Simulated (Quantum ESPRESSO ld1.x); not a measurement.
Input (ld1.x (Quantum ESPRESSO 7.5)):

```
 &input
    zed=52.0,
    iswitch=1,
    rel=2,
    dft='PBE',
    config='[Kr] 4d10 5s2 5p3',
    rel_dist='average',
    verbosity='high',
    lsmall=.true.,
    prefix='ld1',
    max_out_wfc=37,
    file_charge='ld1.rho',
 /
```

Command: `OMP_NUM_THREADS=1 ld1.x < ld1.in > ld1.out`

Standard output:

```
     Program LD1 v.7.5 starts

     --------------------------- All-electron run ----------------------------

     dirac relativistic calculation

     atomic number is 52.00
     dft =PBE   lsd =0 sic =0 latt =0  beta=0.20 tr2=1.0E-14
     Exchange-correlation= PBE
                           (   1   4   3   4   0   0   0)
     mesh =2071 r(mesh) = 100.35925 a.u. xmin = -8.00 dx = 0.00800
     1 Ry =  13.60569312 eV, c = 137.03599908

     n l j   nl                  e(Ry)          e(Ha)          e(eV)
     Spin orbit split results
     1 0 0.5 1S 1( 2.00)   -2323.734859016   -1161.867429508 -31616.0233910
     2 0 0.5 2S 1( 2.00)    -356.792603803    -178.396301902  -4854.4106759
     2 1 0.5 2P 1( 2.00)    -334.317269897    -167.158634949  -4548.6181799
     2 1 1.5 2P 1( 4.00)    -314.142446913    -157.071223457  -4274.1257296
     3 0 0.5 3S 1( 2.00)     -71.540648351     -35.770324175   -973.3601073
     3 1 0.5 3P 1( 2.00)     -62.302685774     -31.151342887   -847.6712234
     3 1 1.5 3P 1( 4.00)     -58.542438921     -29.271219461   -796.5104586
     4 0 0.5 4S 1( 2.00)     -12.736550824      -6.368275412   -173.2896020
     4 1 0.5 4P 1( 2.00)      -9.562253255      -4.781126628   -130.1010834
     4 1 1.5 4P 1( 4.00)      -8.848389172      -4.424194586   -120.3884677
     3 2 1.5 3D 1( 4.00)     -42.253997145     -21.126998572   -574.8949184
     3 2 2.5 3D 1( 6.00)     -41.467752010     -20.733876005   -564.1975083
     4 2 1.5 4D 1( 4.00)      -3.786136539      -1.893068270    -51.5130119
     4 2 2.5 4D 1( 6.00)      -3.678151187      -1.839075593    -50.0437963
     5 0 0.5 5S 1( 2.00)      -1.721746221      -0.860873111    -23.4255507
     5 1 0.5 5P 1( 1.00)      -1.052471222      -0.526235611    -14.3196005
     5 1 1.5 5P 1( 2.00)      -0.984298211      -0.492149105    -13.3920594
     Averaged results
     1 0     1S 1( 2.00)   -2323.734859016   -1161.867429508 -31616.0233910
     2 0     2S 1( 2.00)    -356.792603803    -178.396301902  -4854.4106759
     2 1     2P 1( 6.00)    -320.867387908    -160.433693954  -4365.6232131
     3 0     3S 1( 2.00)     -71.540648351     -35.770324175   -973.3601073
     3 1     3P 1( 6.00)     -59.795854539     -29.897927269   -813.5640469
     4 0     4S 1( 2.00)     -12.736550824      -6.368275412   -173.2896020
     4 1     4P 1( 6.00)      -9.086343867      -4.543171933   -123.6260063
     3 2     3D 1(10.00)     -41.782250064     -20.891125032   -568.4764724
     4 2     4D 1(10.00)      -3.721345328      -1.860672664    -50.6314825
     5 0     5S 1( 2.00)      -1.721746221      -0.860873111    -23.4255507
     5 1     5P 1( 3.00)      -1.007022548      -0.503511274    -13.7012398

     final scf error:  9.1E-15 reached in  21 iterations

     Etot =  -13592.892587 Ry,   -6796.446293 Ha, -184940.725190 eV

     Ekin =   14375.950257 Ry,    7187.975129 Ha,  195594.767553 eV
     Encl =  -32987.855551 Ry,  -16493.927776 Ha, -448822.639417 eV
     Eh   =    5370.601810 Ry,    2685.300905 Ha,   73070.760115 eV
     Exc  =    -351.589103 Ry,    -175.794551 Ha,   -4783.613441 eV

     normalization and overlap integrals

     s(1S/1S) =  1.000000  <r> =   0.0278  <r2> =    0.0010  r(max) =   0.0179
     LC norm =  0.96337742 + SC norm =  0.03662258 =  1.00000000
     s(1S/2S) =  0.000000
     s(1S/3S) = -0.000000
     s(1S/4S) =  0.000000
     s(1S/5S) =  0.000000
     s(2S/2S) =  1.000000  <r> =   0.1194  <r2> =    0.0169  r(max) =   0.1015
     LC norm =  0.99219670 + SC norm =  0.00780330 =  1.00000000
     s(2S/3S) =  0.000000
     s(2S/4S) =  0.000000
     s(2S/5S) =  0.000000
     s(2P/2P) =  1.000000  <r> =   0.1008  <r2> =    0.0125  r(max) =   0.0780
     LC norm =  0.99217191 + SC norm =  0.00782809 =  1.00000000
     s(2P/3P) =  0.000000
     s(2P/4P) =  0.000000
     s(2P/5P) =  0.000000
     s(2P/2P) =  1.000000  <r> =   0.1064  <r2> =    0.0138  r(max) =   0.0825
     LC norm =  0.99255434 + SC norm =  0.00744566 =  1.00000000
     s(2P/3P) =  0.000000
     s(2P/4P) =  0.000000
     s(2P/5P) =  0.000000
     s(3S/3S) =  1.000000  <r> =   0.3218  <r2> =    0.1185  r(max) =   0.2919
     LC norm =  0.99770700 + SC norm =  0.00229300 =  1.00000000
     s(3S/4S) =  0.000000
     s(3S/5S) =  0.000000
     s(3P/3P) =  1.000000  <r> =   0.3122  <r2> =    0.1133  r(max) =   0.2782
     LC norm =  0.99776469 + SC norm =  0.00223531 =  1.00000000
     s(3P/4P) =  0.000000
     s(3P/5P) =  0.000000
     s(3P/3P) =  1.000000  <r> =   0.3236  <r2> =    0.1215  r(max) =   0.2896
     LC norm =  0.99786880 + SC norm =  0.00213120 =  1.00000000
     s(3P/4P) =  0.000000
     s(3P/5P) =  0.000000
     s(4S/4S) =  1.000000  <r> =   0.7646  <r2> =    0.6610  r(max) =   0.7038
     LC norm =  0.99935717 + SC norm =  0.00064283 =  1.00000000
     s(4S/5S) =  0.000000
     s(4P/4P) =  1.000000  <r> =   0.8015  <r2> =    0.7329  r(max) =   0.7209
     LC norm =  0.99941905 + SC norm =  0.00058095 =  1.00000000
     s(4P/5P) =  0.000000
     s(4P/4P) =  1.000000  <r> =   0.8301  <r2> =    0.7860  r(max) =   0.7444
     LC norm =  0.99945142 + SC norm =  0.00054858 =  1.00000000
     s(4P/5P) = -0.000000
     s(3D/3D) =  1.000000  <r> =   0.2947  <r2> =    0.1030  r(max) =   0.2371
     LC norm =  0.99798647 + SC norm =  0.00201353 =  1.00000000
     s(3D/4D) = -0.000000
     s(3D/3D) =  1.000000  <r> =   0.2983  <r2> =    0.1054  r(max) =   0.2390
     LC norm =  0.99801702 + SC norm =  0.00198298 =  1.00000000
     s(3D/4D) = -0.000000
     s(4D/4D) =  1.000000  <r> =   0.9635  <r2> =    1.0910  r(max) =   0.8063
     LC norm =  0.99959419 + SC norm =  0.00040581 =  1.00000000
     s(4D/4D) =  1.000000  <r> =   0.9757  <r2> =    1.1188  r(max) =   0.8128
     LC norm =  0.99960277 + SC norm =  0.00039723 =  1.00000000
     s(5S/5S) =  1.000000  <r> =   2.0324  <r2> =    4.6661  r(max) =   1.7803
     LC norm =  0.99989424 + SC norm =  0.00010576 =  1.00000000
     s(5P/5P) =  1.000000  <r> =   2.4158  <r2> =    6.6583  r(max) =   2.0560
     LC norm =  0.99992608 + SC norm =  0.00007392 =  1.00000000
     s(5P/5P) =  1.000000  <r> =   2.5140  <r2> =    7.2094  r(max) =   2.1399
     LC norm =  0.99993166 + SC norm =  0.00006834 =  1.00000000

     LC charge = 50.81910538 + SC charge =  0.18089462 = 51.00000000

     ------------------------ End of All-electron run ------------------------
```

Run on one thread of a shared host, so times are rough (Intel(R) Xeon(R) Processor @ 2.60GHz): 0.49 s of CPU time, 1.1 s wall, 21 iterations on 2071 mesh points.
